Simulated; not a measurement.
Reactions of H$_{3}$PTe (`P[TeH]`).

Gas-phase electronic energies from the program, PBE0-D4/def2-TZVP geometries. CBS: MP2 limit from def2 TZ/QZ plus the TZ coupled-cluster correction, frozen cores. This one scheme is used for every species. DFT in def2-TZVPP. B3LYP here is the variant with VWN-RPA as its local correlation; programs differ in this. def2 core potentials past Kr. For Ge, Se, Te outer-core shells are correlated without core-valence functions, which leaves a few kJ/mol of doubt a bond. Scalar relativity is left out up to krypton. One conformer a species, not always the lowest.

```json
{"reaction": "`P[TeH]` + `O[SiH3]` → `O[SiH2][TeH]` + PH₃", "ωB97M-V (eV)": "-0.37", "CCSD/CBS(def2) (eV)": "-0.36", "PBE-D4 (eV)": "-0.37", "B3LYP-D4 (eV)": "-0.33", "CCSD(T)/CBS(def2) (eV)": "-0.36"}
{"reaction": "`P[TeH]` + `O[SiH3]` → `[SiH3]OP` + H₂Te", "ωB97M-V (eV)": "0.41", "CCSD/CBS(def2) (eV)": "0.46", "PBE-D4 (eV)": "0.58", "B3LYP-D4 (eV)": "0.43", "CCSD(T)/CBS(def2) (eV)": "0.49"}
{"reaction": "`P[TeH]` + `N=CS` → `N=C(S)[TeH]` + PH₃", "ωB97M-V (eV)": "0.67", "CCSD/CBS(def2) (eV)": "0.66", "PBE-D4 (eV)": "0.62", "B3LYP-D4 (eV)": "0.63", "CCSD(T)/CBS(def2) (eV)": "0.62"}
{"reaction": "`P[TeH]` + `N[SiH3]` → `N[SiH2]P` + H₂Te", "ωB97M-V (eV)": "0.11", "CCSD/CBS(def2) (eV)": "0.14", "PBE-D4 (eV)": "0.10", "B3LYP-D4 (eV)": "0.15", "CCSD(T)/CBS(def2) (eV)": "0.14"}
{"reaction": "`P[TeH]` + `N=C(O)O` → `OC(O)=NP` + H₂Te", "ωB97M-V (eV)": "0.42", "CCSD/CBS(def2) (eV)": "0.50", "PBE-D4 (eV)": "0.47", "B3LYP-D4 (eV)": "0.45", "CCSD(T)/CBS(def2) (eV)": "0.49"}
{"reaction": "`P[TeH]` + `O[SiH2]O` → `O[SiH2]OP` + H₂Te", "ωB97M-V (eV)": "0.43", "CCSD/CBS(def2) (eV)": "0.49", "PBE-D4 (eV)": "0.59", "B3LYP-D4 (eV)": "0.46", "CCSD(T)/CBS(def2) (eV)": "0.52"}
{"reaction": "`P[TeH]` + H₂Se → `P[SeH]` + H₂Te", "ωB97M-V (eV)": "0.14", "CCSD/CBS(def2) (eV)": "0.17", "PBE-D4 (eV)": "0.16", "B3LYP-D4 (eV)": "0.16", "CCSD(T)/CBS(def2) (eV)": "0.18"}
{"reaction": "`P[TeH]` + `C=[CH][GeH3]` → `C=[C]([GeH3])[TeH]` + PH₃", "ωB97M-V (eV)": "0.60", "CCSD/CBS(def2) (eV)": "0.59", "PBE-D4 (eV)": "0.59", "B3LYP-D4 (eV)": "0.59", "CCSD(T)/CBS(def2) (eV)": "0.55"}
```

Largest T1 diagnostic: 0.014, for `OC(O)=NP`.

Wall times of runs on species here (3 to 10 atoms): PBE0-D4/def2-TZVPP single point (18 runs), 0.25 to 4.5 s each; PBE-D4/def2-TZVPP single point (18 runs), 0.3 to 3.5 s each; B97M-V/def2-TZVPP single point (16 runs), 0.9 to 16 s each; wB97M-V/def2-TZVPP single point (18 runs), 0.95 to 17 s each; CCSD(T)/def2-TZVPP single point (18 runs), 0.75 s to 5.1 min each; PBE0-D4/def2-TZVP vibrational analysis (16 runs), 1.5 s to 3.4 min each. They ran on 2 to 4 threads of various AMD EPYC, Arm Neoverse and Intel Xeon processors (where recorded). Some hosts were shared with other jobs. The program was a development build.
